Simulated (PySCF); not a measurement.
Ga(H)(OH)2(NH3) (GaH6NO2), SMILES N.[OH][GaH][OH] (of its parts, which are bonded in the computed structure), neutral, multiplicity 1.

The structure is a stationary point at TPSSh-D3(BJ)/def2-SVP. The structure was generated by enumeration; whether it is a known compound was not checked. Other conformers were not sampled.

Computed with TDDFT-PBE0/def2-SVPD in PySCF.

Vertical excitations. Gas-phase values at a fixed geometry.

Problem. Give excitation energies, oscillator strengths and character. (The exact figures need the calculation; the answer reports its results.)

Solution. 
| state | energy (eV) | λ (nm) | f | main pairs |
|---|---|---|---|---|
| S1 | 6.38 | 194 | 0.034 | HOMO→LUMO 88 % |
| S2 | 6.52 | 190 | 0.084 | HOMO−1→LUMO 85 % |
| S3 | 6.87 | 181 | 0.043 | HOMO→LUMO+1 64 %, HOMO−1→LUMO+1 22 % |
| S4 | 6.98 | 178 | 0.009 | HOMO−1→LUMO+1 54 %, HOMO→LUMO+1 18 %, HOMO−2→LUMO 13 % |
| S5 | 7.08 | 175 | 0.040 | HOMO−2→LUMO 77 % |
| S6 | 7.51 | 165 | 0.011 | HOMO−2→LUMO+1 45 %, HOMO−1→LUMO+2 27 %, HOMO−3→LUMO 17 % |
| S7 | 7.57 | 164 | 0.020 | HOMO→LUMO+2 61 %, HOMO−3→LUMO 15 % |
| S8 | 7.67 | 162 | 0.090 | HOMO−3→LUMO 44 %, HOMO−2→LUMO+1 22 %, HOMO→LUMO+2 19 % |
| S9 | 7.82 | 158 | 0.029 | HOMO−1→LUMO+2 49 %, HOMO−3→LUMO 18 %, HOMO−2→LUMO+1 14 % |
| S10 | 8.06 | 154 | 0.039 | HOMO→LUMO+3 49 %, HOMO−3→LUMO+1 36 % |
| T1 | 6.10 | 203 | 0 | HOMO→LUMO 68 %, HOMO→LUMO+1 18 % |
| T2 | 6.21 | 200 | 0 | HOMO−1→LUMO 64 %, HOMO−1→LUMO+1 17 % |
| T3 | 6.54 | 190 | 0 | HOMO→LUMO+1 67 %, HOMO→LUMO 18 % |
| T4 | 6.73 | 184 | 0 | HOMO−2→LUMO 49 %, HOMO−2→LUMO+1 31 % |
Triplets are in the Tamm–Dancoff approximation, which puts them higher than full response would, so one can lie above its singlet here.
